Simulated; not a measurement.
methyl ethyl ether (C$_{3}$H$_{8}$O), singlet, at a GFN2-xTB geometry; CCSD/STO-3G.

This input is right and runs as meant.

The input:
Input:
```yaml
crystal:
  periodic: [false, false, false]
  atoms:
    - {symbol: O, position_ang: [0.02217187, -0.70637156, -0.00891756]}
    - {symbol: C, position_ang: [-0.00191006, 0.70379066, 0.00906344]}
    - {symbol: C, position_ang: [1.31940794, -1.23577614, -0.00427645]}
    - {symbol: C, position_ang: [-1.44920700, 1.16750381, 0.00224778]}
    - {symbol: H, position_ang: [0.51537054, 1.07502478, 0.90896197]}
    - {symbol: H, position_ang: [0.53111673, 1.09799856, -0.87167144]}
    - {symbol: H, position_ang: [1.21557456, -2.31874503, -0.01916715]}
    - {symbol: H, position_ang: [1.88715969, -0.91090045, -0.88622004]}
    - {symbol: H, position_ang: [1.87140251, -0.93389025, 0.89565558]}
    - {symbol: H, position_ang: [-1.94985378, 0.79906787, -0.88859537]}
    - {symbol: H, position_ang: [-1.96544310, 0.77632297, 0.87429802]}
    - {symbol: H, position_ang: [-1.49244744, 2.25298407, 0.01587030]}
basis:
  gaussian:
    orbitals: STO-3G
magnetization: {spin_polarized: false}
correlation: {method: ccsd}
```

It converges to -190.96654 Eh.

Edit:
```diff
     orbitals: STO-3G
-magnetization: {spin_polarized: false}
+total_charge: 1
 correlation: {method: ccsd}
```

Task: What happens when this is run?

Result: The charge was typed as 1. The run ends without an error, but with the wrong result: -190.72732 Eh against -190.96654 Eh for the correct input (150.1 kcal/mol). Signs: <S^2> 0.75 in place of 0.00.

Edit:
```diff
 correlation: {method: ccsd}
+scf: {max_iter: 200}
```

Task: What happens when this is run?

Result: A plane-wave key was typed in a Gaussian-basis run. The program stops before any SCF cycle: `Error: invalid value for 'basis.gaussian': such a run doesn't read scf.max_iter; remove what it names`.

Edit:
```diff
 magnetization: {spin_polarized: false}
-correlation: {method: ccsd}
+correlation: {method: ccsd, frozen_orbitals: {"O": 0}}
```

Task: What happens when this is run?

Result: frozen_orbitals names only one element. The program stops before any SCF cycle: `Error: "frozen_orbitals" has no count for C`.

Edit:
```diff
   atoms:
-    - {symbol: O, position_ang: [0.02217187, -0.70637156, -0.00891756]}
+    - {symbol: O, position: [0.02217187, -0.70637156, -0.00891756]}
```

Task: Predict the outcome of the edited job.

Result: position was typed without its unit. The program stops before any SCF cycle: `Error: invalid value for 'crystal.atoms': an atom of a molecule in open space has symbol and position_ang alone`.
